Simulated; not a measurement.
Neutral protactinium, configuration [Rn] 5f2 6d1 7s2.

All-electron calculation, Dirac Kohn-Sham, PBE, spin-unpolarised, spherical densities, point nucleus; open shells fill j = l - 1/2 first. Program: a radial shooting solver on a logarithmic mesh with Libxc functionals.

Energy parts (hartree):
total: -27302.0455
kinetic: 33310.0692
electron-nucleus: -70348.8423
Hartree: 10205.8719
exchange-correlation: -469.1444

Orbitals (lengths in bohr, moments of r in powers of bohr):
orbital	occ.	eigenvalue (hartree)	<r>	<r^2>
1s1/2	2	-4145.081	0.01386	0.0002695
2s1/2	2	-770.8530	0.05744	0.003980
2p1/2	2	-742.8412	0.04660	0.002751
2p3/2	4	-609.5293	0.05670	0.003918
3s1/2	2	-193.8000	0.1495	0.02575
3p1/2	2	-181.1173	0.1406	0.02317
3p3/2	4	-150.4898	0.1588	0.02932
3d3/2	4	-130.4102	0.1370	0.02203
3d5/2	6	-124.1643	0.1424	0.02367
4s1/2	2	-48.98606	0.3256	0.1198
4p1/2	2	-43.29983	0.3242	0.1198
4p3/2	4	-35.36106	0.3605	0.1476
4d3/2	4	-26.30547	0.3579	0.1476
4d5/2	6	-24.84203	0.3688	0.1566
4f5/2	6	-12.95389	0.3597	0.1518
4f7/2	8	-12.57669	0.3651	0.1563
5s1/2	2	-10.76196	0.6827	0.5211
5p1/2	2	-8.58037	0.7118	0.5690
5p3/2	4	-6.73467	0.7910	0.7023
5d3/2	4	-3.55251	0.8917	0.9035
5d5/2	6	-3.28060	0.9202	0.9623
6s1/2	2	-1.65981	1.514	2.560
6p1/2	2	-1.03859	1.699	3.247
6p3/2	4	-0.74021	1.940	4.242
7s1/2	2	-0.15083	4.158	19.55
6d3/2	1	-0.09361	3.250	12.66
5f5/2	2	-0.08725	1.605	3.335
6d5/2	0	-0.07701	3.474	14.54
5f7/2	0	-0.06195	1.678	3.709

The highest occupied level is 5f5/2 at -2.374 eV. For comparison, the ionisation energy in NIST's Atomic Spectra Database is 5.9 eV (semi-empirical). In exact Kohn-Sham theory the highest level is minus the ionisation energy, but local and semilocal functionals leave it too shallow, through self-interaction and a potential that decays too fast; potentials with the right tail come closer. Summed over all electrons, <r^2> = 106.6 bohr^2, which gives a Langevin (diamagnetic) susceptibility term of -84.4 x 10^-6 cm^3/mol. The density falls to 0.001 e/bohr^3 at r = 5.42 bohr.

Beside tabulated values, note that spin-unpolarised runs miss the spin-polarisation part of the exchange energy of open shells.

The run behind this took 0.23 s (wall time) on one thread (processor not recorded).
